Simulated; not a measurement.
Problem. Coulomb parameter of the 4f shell of the europium ion Eu2+ in the model configuration [Xe] 4f6 6p1, as a second difference U = [E(n + 0.25) + E(n - 0.25) - 2 E(n)] / (0.25)^2 with all orbitals relaxed. "Bare": the charge of the atom changes with n. "Screened": the 6p shell takes up the change at fixed total charge, which measures U(4f,4f) + U(6p,6p) - 2 U(4f,6p). All-electron calculation, scalar-relativistic Kohn-Sham, BLYP, spin-unpolarised, spherical densities, finite nucleus; Fermi nuclear charge, rms radius 5.1115 fm. Program: a radial shooting solver on a logarithmic mesh with Libxc functionals. Estimate both.

Solution. U(bare) = 17.252 eV, U(screened by 6p) = 8.552 eV, against the Slater integral F0(4f,4f) = 28.776 eV with frozen orbitals.

Timing: 5 timed runs behind this needed 0.12 to 0.13 s of wall time each (median 0.13 s), on one thread (processor not recorded).
